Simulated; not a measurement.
Input (CCSD(T)/def2-TZVPPD):
A basis named .json is the Basis Set Exchange file of that set.

Input:
```yaml
crystal:
  periodic: [false, false, false]
  atoms:
    - {symbol: Rb, position_ang: [-0.00000000, -0.00000000, -0.95163916]}
    - {symbol: Cl, position_ang: [0.00000000, 0.00000000, 2.07121463]}
basis:
  gaussian:
    orbitals: def2-TZVPPD.json
total_charge: -1
magnetization: {spin_polarized: true, initial_magnetization: 1}
correlation: {method: ccsd_t, electrons: outside_noble_gas}
```

Output:

```
Functional definition: HF
integrals: 0.13 GiB planned
547 factors; integrals over basis functions are off by at most 1.2e-3 eV
mean field: 0.18 GiB planned
mean field evaluation 1: about -13153.7836 eV, gradient 8.4e0 eV
mean field evaluation 2: about -13153.7942 eV, gradient 8.4e0 eV
mean field evaluation 4: about -13154.2951 eV, gradient 9.4e-1 eV
mean field evaluation 8: about -13154.3379 eV, gradient 1.1e-2 eV
mean field evaluation 16: about -13153.3044 eV, gradient 3.6e-1 eV
mean field evaluation 32: about -13153.5433 eV, gradient 2.8e-6 eV
mean field evaluation 64: about -13153.5820 eV, gradient 1.9e0 eV
mean field evaluation 96: about -13153.2746 eV, gradient 1.0e-1 eV
mean field evaluation 128: about -13152.6974 eV, gradient 1.2e-3 eV
mean field evaluation 160: about -13153.5433 eV, gradient 3.0e-4 eV
mean field evaluation 192: about -13152.9695 eV, gradient 8.9e-4 eV
mean field evaluation 224: about -13150.0681 eV, gradient 1.5e-3 eV
mean field evaluation 256: about -13149.8929 eV, gradient 2.7e-1 eV
mean field evaluation 288: about -13154.2895 eV, gradient 8.2e-1 eV
mean field evaluation 320: about -13153.3690 eV, gradient 4.1e-1 eV
mean field evaluation 352: about -13152.9695 eV, gradient 1.2e-2 eV
mean field -13154.33787896 eV, -483.4130007214 hartree, gradient 8.9e-6 eV, S^2 0.750096; 13 other end points of the search recorded, 0 dependent functions left out
determinant -13154.33787896 eV, -483.4130007214 hartree, with singles and doubles -13160.32657961 eV, -483.6330814111 hartree
determinant -13153.54331098 eV, -483.3838008865 hartree, with singles and doubles -13159.52613468 eV, -483.6036656023 hartree
determinant -13153.27549323 eV, -483.3739587657 hartree, with singles and doubles -13159.27324331 eV, -483.5943720160 hartree
determinant -13152.96946922 eV, -483.3627125908 hartree, with singles and doubles -13158.95081955 eV, -483.5825231612 hartree
determinant -13152.69736539 eV, -483.3527129594 hartree, with singles and doubles -13158.69620903 eV, -483.5731663971 hartree
9 core orbitals not correlated, not the lowest: weight in the atoms' cores, before any rotation towards them, 0.971 or more for the frozen orbitals, at most 0.026 for the correlated occupied ones
reference -13154.33787896 eV, -483.4130007214 hartree; 5, 4 occupied and 77, 78 virtual orbitals, 547 factors
second order -5.53604937 eV of doubles, -0.00000000 eV of singles
coupled cluster: 0.32 GiB planned
cycle   1  -5.96498929 eV  change   -8.6e-2 eV  update   1.6e-2
cycle   2  -5.97322802 eV  change   -8.2e-3 eV  update   5.4e-3
cycle   3  -5.97533221 eV  change   -2.1e-3 eV  update   3.4e-3
cycle   4  -5.97496172 eV  change    3.7e-4 eV  update   1.5e-3
cycle   5  -5.97484168 eV  change    1.2e-4 eV  update   7.1e-4
cycle   6  -5.97490225 eV  change   -6.1e-5 eV  update   3.3e-4
cycle   7  -5.97492291 eV  change   -2.1e-5 eV  update   1.3e-4
cycle   8  -5.97492836 eV  change   -5.4e-6 eV  update   4.8e-5
cycle   9  -5.97492974 eV  change   -1.4e-6 eV  update   1.6e-5
cycle  10  -5.97492812 eV  change    1.6e-6 eV  update   5.4e-6
perturbative correction -0.23943653 eV, -0.0087991303 hartree
Total energy: -13160.55224362 eV, -483.6413744103 hartree
```
